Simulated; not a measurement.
CH₆BFGaN. The species carries charge 0 and has multiplicity 1. The bonds changed during the relaxation, so this is another structure than the one it started from.

Z-matrix (Å, degrees):
```
N
Ga 1 2.077
C 1 1.482 2 68.3
H 1 1.009 2 123.1 3 105.7
H 1 1.012 2 120.2 3 -104.2
H 2 1.554 1 108.8 3 109.5
H 2 1.558 1 108.4 3 -103.9
B 3 1.492 1 120.0 2 -95.2
H 3 1.083 1 114.1 2 103.4
F 8 1.351 3 119.0 1 0.4
H 8 1.198 3 123.0 1 178.2
```

(1) What are the harmonic wavenumbers in cm⁻¹ at PBE0-D4/def2-TZVP (finite differences of forces, unscaled)? (An estimate is asked.)

(2) Is this a minimum?

(3) Give the ideal-gas thermochemistry at 298.15 K and 1 bar (rigid rotor, harmonic oscillator; point group C1, symmetry number 1).

Results:

(1) The calculation gave: 93, 173, 240, 338, 359, 434, 493, 585, 594, 640, 712, 789, 842, 888, 933, 1050, 1074, 1142, 1294, 1440, 1610, 2001, 2025, 2621, 3215, 3540, 3647.

(2) Yes, all 27 modes are real.

(3) Zero-point energy 196.0 kJ/mol; H(298) − E = 216.5 kJ/mol; entropy 342.4 J/(mol·K), of which translation 169.7, rotation 113.3, vibration 59.4; G(298) − E = 114.4 kJ/mol. Modes under 100 cm⁻¹ are hindered rotations or soft bends, so the harmonic entropy is rough.

Wall-clock times of runs on this molecule (11 atoms): PBE0-D4/def2-TZVP relaxation, 51 s; PBE0-D4/def2-TZVP vibrational analysis, 2.8 min. They ran on 4 threads of AMD EPYC 7B13. The hosts were shared with other jobs. The program was a development build.
